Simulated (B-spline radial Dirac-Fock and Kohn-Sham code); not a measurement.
ΔSCF core binding energies without Breit or QED terms, calculated with an atomic code on a B-spline grid.

A sound run for the free nobelium atom, 1s2 2s2 2p6 3s2 3p6 3d10 4s2 4p6 4d10 4f14 5s2 5p6 5d10 5f14 6s2 6p6 7s2: The ground state converged in 14 iterations, with total energy -36740.79901 Ha, virial ratio 1.76629 and highest orbital energy -5.70 eV. ΔSCF binding energies: K (1s) 150269.4 eV, L3 (2p3/2) 21937.0 eV, M5 (3d5/2) 4757.5 eV.

A second run, with one unsound setting: The ground state converged in 17 iterations, with total energy -54613.06312 Ha, virial ratio 1.18382 and highest orbital energy -5.16 eV. ΔSCF binding energies: K (1s) 98655.0 eV, L3 (2p3/2) 22369.0 eV, M5 (3d5/2) 4446.1 eV.

```
iter   energy (Ha)        error
   1   -54471.91805677  6.60e+01
   2   -54482.18666668  2.52e+00
   3   -54603.89344985  1.02e+00
   4   -54612.23032109  4.91e-01
   5   -54543.62554103  9.13e-01
   6   -54595.92297629  9.52e-01
   7   -54606.60135702  5.31e-01
   8   -54610.96146163  2.50e-01
   9   -54612.39581529  1.33e-01
  17   -54613.06311760  2.16e-07
```

**Question.** Which fault fits the second run best?
A. spline order too low
B. box too small
C. speed of light below Z
D. too few iterations

**Answer.** C. The input had c_factor = 0.6052: c_factor makes c so small that Zα exceeds 1, so any numbers that come out have no meaning.
